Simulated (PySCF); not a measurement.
## Structure from NMR data

An unknown has the formula C$_{6}$H$_{11}$NOSi. Its calculated NMR data are:

$^{1}$H NMR (400 MHz, computed): δ 7.40 (m, 1H), 5.86 (br, 1H), 4.98 (m, 1H), 4.72 (m, 1H), 4.40 (m, 1H), 4.36 (m, 1H), 3.54 (m, 1H), 2.46 (m, 1H), 2.24 (m, 1H), 1.55 (m, 1H), 1.46 (m, 1H).

$^{13}$C{$^{1}$H} NMR (computed): δ 173.0 (C), 137.5 (CH), 92.7 (CH2), 34.1 (CH), 21.8 (CH2), 6.8 (CH2).

PySCF 2.14.0 with density-fitted response routines calculation with shielding tensors at PBE0/pcSseg-1 (GIAO) and GFN2-xTB geometry; non-relativistic Hamiltonian, no solvent, one conformer.

References, each an isolated molecule treated in the same way: TMS for $^{1}$H and $^{13}$C.

Q: Choose the structure that fits.
A. C[SiH2]OC/C=C/CC#N
B. C=CNC(=O)[C@H]1CC[SiH2]1
C. CNCC1=C[SiH2]C=CO1

A: B. 

1. The formula gives 3 degrees of unsaturation (1 ring in the answer).
2. 6 carbon signals for 6 carbons: no two carbons are equivalent.
3. Carbon types of the structure: 1 × C, 2 × CH, 3 × CH2, leaving 3 H on heteroatoms.
4. δC 173.0: amide carbonyl carbon; it is a carbonyl in resonance with an O or N lone pair, the region of acids, esters and amides.
5. δC 137.5: alkene carbon bearing nitrogen; an sp2 carbon further deshielded by the attached heteroatom.
6. δC 92.7: β carbon of an enol-ether or enamine type C=C; the O or N lone pair pushes π density onto this β carbon and shields it.
7. δC 6.8: sp3 CH2 bonded to Si; an electropositive neighbour leaves it electron-rich and shielded.
8. δH 5.86: hydrogen on an amide-type nitrogen; exchangeable; this is the value without hydrogen bonding to other molecules.

The others: CNCC1=C[SiH2]C=CO1 would give 6 signals for carbon-bound and other non-exchanging H, not 10; C[SiH2]OC/C=C/CC#N would give 6 signals for carbon-bound and other non-exchanging H, not 10.

The OH or NH signal is concentration- and solvent-dependent in practice; the value given is the gas-phase one. Amide-type NH protons are broadened by 14N but still split neighbouring CH signals. Shifts are as computed. Against solution values, carbons near 30 ppm lie about +3 ppm off and those near 130 ppm about +5 ppm. Of 1211 compounds with measured shifts, 218 miss one by over three times the rms of a fit or turn the order of signals round; such compounds aren't used in these exercises. Hydrogen bonding in solution deshields acid and N–H amide carbonyl carbons by as much as 10 ppm beyond these values. Multiplicities follow the n + 1 count of equivalent neighbours, as no J values were calculated; m marks all less simple cases, F and P coupling included.

Run times: 3 timed runs behind this (PBE0/pcSseg-1 NMR shielding; inputs of 20 atoms) needed 23 to 47 s of wall time each, on one thread of various AMD EPYC, Arm Neoverse and Intel Xeon processors. The hosts were shared, so the times are rough.
